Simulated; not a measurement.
The numbers below are computed, except where a source is named.
Initial-state core-level shifts of the rutherfordium ion Rf+ when its valence configuration changes from [Rn] 5f14 6d1 7s2. Code: a radial shooting solver on a logarithmic mesh with Libxc functionals. Model: Dirac Kohn-Sham, PBE, spin-unpolarised, spherical densities, finite nucleus; open shells fill j = l - 1/2 first; Fermi nuclear charge, rms radius 5.95 fm (estimated from 0.836 A^(1/3) + 0.57 fm). Shifts are changes of the shell-averaged eigenvalues in eV (positive: less bound); the change of the density at the nucleus, which sets a Mossbauer isomer shift, is in e/bohr^3, on a base of 1.719e+07.

| valence | 1s | 3s | 4s | 5s | density at nucleus |
|---|---|---|---|---|---|
| 5f12 6d3 7s2 | -12.259 | -14.012 | -13.882 | -13.463 | +853 |
| 5f14 6d2 7s1 | +1.509 | +1.568 | +1.564 | +1.572 | -635 |
| 5f14 6d3 | +2.818 | +2.934 | +2.928 | +2.945 | -1205 |
| 5f12 6d1 7s2 7p2 | -18.483 | -20.391 | -20.237 | -19.793 | +1355 |
| 5f14 6d1 7s1 7p1 | -1.175 | -1.165 | -1.168 | -1.168 | -499 |
| 5f14 7s2 7p1 | -2.874 | -2.927 | -2.924 | -2.929 | +202 |
| 5f14 6d1 7p2 | -2.307 | -2.289 | -2.295 | -2.294 | -1026 |
| 5f14 6d1.5 7s1.5 | +0.778 | +0.808 | +0.806 | +0.810 | -326 |
| 5f13.5 6d1.5 7s2 | -3.014 | -3.416 | -3.394 | -3.316 | +208 |

Cost: 10 timed runs behind this needed 0.28 to 0.3 s of wall time each (median 0.29 s), on one thread (processor not recorded).
